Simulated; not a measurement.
Born–Oppenheimer molecular dynamics of CH₃BFO (7 atoms, charge 0, multiplicity 2). It starts from a relaxed structure.

All numbers below come from an electronic-structure code, UKS PBE-D4/6-31G*.

| Quantity | Value |
| --- | --- |
| ensemble | NVE (Milne-controlled integrator) |
| time step | 0.5 fs |
| steps asked | 150 |
| starting velocities drawn for | 500 K |
| masses | H 10 u |
| seed | 230227 |

Frames 5 fs apart, positions in Å, forces in eV/Å.

Velocities at 15.0 fs (Å/ps):

```
C -3.19 3.34 2.23
O -0.44 6.85 -2.20
B 2.50 1.30 -4.00
F 1.37 -5.43 1.66
H 5.44 -1.49 -4.94
H -7.51 -1.35 1.15
H 1.29 -3.22 5.82
```

```xyz
7
Properties=species:S:1:pos:R:3:forces:R:3 time_fs=15.0 energy_less_start_eV=0.133 T=294
C -0.740 0.334 0.426 0.47 -0.12 0.23
O 0.097 -0.488 -0.454 -0.33 0.68 0.42
B 1.425 -0.288 -0.703 -0.57 -0.14 0.20
F 2.093 -1.229 -1.379 -0.08 0.23 0.05
H -1.009 -0.303 1.304 -0.37 0.06 -0.66
H -0.209 1.184 0.901 0.29 -0.03 -0.51
H -1.630 0.755 -0.121 0.58 -0.68 0.27
7
Properties=species:S:1:pos:R:3:forces:R:3 time_fs=20.0 energy_less_start_eV=0.149 T=270
C -0.749 0.346 0.438 1.12 -0.78 -0.35
O 0.093 -0.449 -0.462 0.07 0.47 0.20
B 1.431 -0.283 -0.720 -0.66 -0.24 0.23
F 2.099 -1.254 -1.370 -0.34 0.45 0.18
H -0.987 -0.311 1.274 -0.59 -0.34 0.07
H -0.241 1.180 0.902 0.73 0.69 -0.08
H -1.620 0.733 -0.090 -0.33 -0.23 -0.25
7
Properties=species:S:1:pos:R:3:forces:R:3 time_fs=25.0 energy_less_start_eV=0.154 T=261
C -0.736 0.345 0.443 0.91 -0.46 -0.51
O 0.090 -0.404 -0.467 0.31 -0.11 -0.20
B 1.422 -0.284 -0.733 -0.20 -0.20 0.20
F 2.100 -1.274 -1.359 -0.60 0.59 0.26
H -0.979 -0.327 1.246 -0.56 -0.62 0.60
H -0.256 1.192 0.901 0.81 0.80 0.13
H -1.617 0.704 -0.066 -0.67 -0.01 -0.47
7
Properties=species:S:1:pos:R:3:forces:R:3 time_fs=30.0 energy_less_start_eV=0.140 T=283
C -0.708 0.336 0.440 -0.35 0.49 0.17
O 0.092 -0.360 -0.476 0.38 -0.81 -0.70
B 1.410 -0.288 -0.741 0.51 0.06 0.20
F 2.094 -1.286 -1.345 -0.69 0.49 0.18
H -0.984 -0.357 1.230 -0.18 -0.31 0.45
H -0.253 1.221 0.902 0.49 0.14 -0.05
H -1.628 0.675 -0.051 -0.16 -0.05 -0.25
7
Properties=species:S:1:pos:R:3:forces:R:3 time_fs=35.0 energy_less_start_eV=0.175 T=229
C -0.685 0.335 0.440 -1.29 0.71 0.75
O 0.099 -0.327 -0.495 0.04 -1.02 -0.73
B 1.409 -0.292 -0.745 0.88 0.45 0.34
F 2.080 -1.293 -1.329 -0.45 0.13 -0.08
H -0.993 -0.394 1.225 0.31 0.30 -0.02
H -0.238 1.253 0.902 0.13 -0.55 -0.24
H -1.643 0.644 -0.043 0.37 -0.01 -0.02
7
Properties=species:S:1:pos:R:3:forces:R:3 time_fs=40.0 energy_less_start_eV=0.184 T=216
C -0.686 0.347 0.452 -0.77 -0.04 0.23
O 0.106 -0.309 -0.523 -0.44 -0.52 -0.07
B 1.425 -0.285 -0.740 0.44 0.67 0.59
F 2.060 -1.298 -1.314 -0.02 -0.24 -0.36
H -0.995 -0.424 1.220 0.59 0.71 -0.19
H -0.219 1.273 0.897 -0.15 -0.80 -0.22
H -1.650 0.614 -0.035 0.35 0.22 0.01
7
Properties=species:S:1:pos:R:3:forces:R:3 time_fs=45.0 energy_less_start_eV=0.199 T=191
C -0.702 0.358 0.469 0.37 -0.70 -0.61
O 0.107 -0.299 -0.553 -0.33 0.07 0.57
B 1.451 -0.265 -0.723 -0.40 0.19 0.53
F 2.040 -1.305 -1.303 0.21 -0.04 -0.33
H -0.983 -0.437 1.210 0.57 0.69 0.01
H -0.204 1.274 0.886 -0.33 -0.70 -0.06
H -1.650 0.589 -0.027 -0.09 0.49 -0.11
7
Properties=species:S:1:pos:R:3:forces:R:3 time_fs=50.0 energy_less_start_eV=0.227 T=149
C -0.711 0.356 0.474 0.93 -0.65 -1.20
O 0.104 -0.289 -0.575 0.09 0.35 0.82
B 1.468 -0.242 -0.695 -0.88 -0.75 0.08
F 2.022 -1.312 -1.296 0.18 0.61 0.00
H -0.958 -0.435 1.202 0.39 0.29 0.37
H -0.197 1.259 0.875 -0.35 -0.43 0.09
H -1.652 0.576 -0.022 -0.36 0.59 -0.15
7
Properties=species:S:1:pos:R:3:forces:R:3 time_fs=55.0 energy_less_start_eV=0.190 T=207
C -0.703 0.342 0.457 0.41 -0.20 -1.11
O 0.102 -0.273 -0.585 0.26 0.20 0.57
B 1.467 -0.235 -0.665 -0.73 -1.21 -0.27
F 2.006 -1.312 -1.289 0.17 0.92 0.20
H -0.923 -0.426 1.202 0.22 -0.05 0.47
H -0.197 1.234 0.865 -0.21 -0.09 0.16
H -1.661 0.576 -0.020 -0.12 0.43 -0.02
7
Properties=species:S:1:pos:R:3:forces:R:3 time_fs=60.0 energy_less_start_eV=0.142 T=280
C -0.688 0.324 0.419 -0.63 0.29 0.20
O 0.103 -0.255 -0.587 0.06 -0.35 -0.26
B 1.450 -0.252 -0.640 -0.07 -0.75 -0.16
F 1.993 -1.301 -1.280 0.33 0.50 -0.01
H -0.883 -0.418 1.212 0.09 -0.03 0.07
H -0.203 1.206 0.858 -0.05 0.20 0.10
H -1.673 0.587 -0.019 0.26 0.14 0.06
7
Properties=species:S:1:pos:R:3:forces:R:3 time_fs=65.0 energy_less_start_eV=0.194 T=200
C -0.684 0.311 0.385 -1.04 0.63 1.63
O 0.105 -0.243 -0.593 -0.45 -0.78 -1.04
B 1.432 -0.286 -0.617 0.50 0.22 0.39
F 1.985 -1.285 -1.272 0.72 -0.42 -0.57
H -0.841 -0.410 1.224 -0.10 0.04 -0.37
H -0.210 1.184 0.854 0.05 0.40 -0.02
H -1.679 0.600 -0.016 0.31 -0.09 -0.03
7
Properties=species:S:1:pos:R:3:forces:R:3 time_fs=70.0 energy_less_start_eV=0.198 T=193
C -0.699 0.311 0.381 -0.15 0.39 1.36
O 0.100 -0.241 -0.614 -0.93 -0.52 -0.78
B 1.424 -0.315 -0.587 0.40 0.61 0.73
F 1.985 -1.273 -1.271 0.97 -0.83 -0.87
H -0.801 -0.401 1.228 -0.39 -0.13 -0.33
H -0.215 1.171 0.850 0.14 0.63 -0.02
H -1.678 0.612 -0.015 -0.03 -0.15 -0.09
```

Of the whole run (75 fs, mean temperature of the second half 209 K): The conserved energy stayed within 0.00057 meV per atom of its start (net change 0 meV per atom), so the integration is sound. A run of 0.075 ps of so small a system gives no equilibrium averages.

Run time: 4.7 min on 1 thread of Arm Neoverse V2, with other jobs on the host, peak memory 0.1 GiB.
